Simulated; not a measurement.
Reactions of C3H7NSi, SMILES `NC#CC[SiH3]`.

Computed with an electronic-structure code on PBE0-D4/def2-TZVP structures; ΔE is electronic, products minus reactants. CCSD(T)/CBS adds triple-zeta CCSD(T) − MP2 to the extrapolated MP2 energy (def2 sets, frozen cores). This one scheme is used for every species. Elements past krypton have def2 core potentials. For I outer-core shells are correlated without core-valence functions, which leaves a few kJ/mol of doubt a bond. One conformer a species, not always the lowest.

Question: Order these by ΔE at CCSD(T)/CBS, lowest first. (Best estimate.)
A. `NC#CC[SiH3]` → `NC1=C[SiH2]C1`
B. `NC#CC[SiH3]` + `CI` → `[SiH3]CCI` + `C#CN`
C. `NC#CC[SiH3]` + H₂O → `NC#CCO` + SiH₄
D. `NC#CC[SiH3]` → `C/C=C1\N[SiH2]1`
E. `NC#CC[SiH3]` + CH₃OH → `COC#CN` + `C[SiH3]`
F. `NC#CC[SiH3]` → `C[SiH2]C1=NC1`

Answer: A (-121.3 kJ/mol), D (-37.7 kJ/mol), F (-27.7 kJ/mol), B (+13.7 kJ/mol), E (+69.0 kJ/mol), C (+90.5 kJ/mol).

Largest T1 diagnostic: 0.013, for `C/C=C1\N[SiH2]1`.

Wall times of runs on species here: PBE0-D4/def2-TZVP vibrational analysis (13 runs), 0.8 s to 2.8 min each. They ran on 2 to 4 threads of various AMD EPYC and Arm Neoverse processors (where recorded). Some shared hosts; development build.
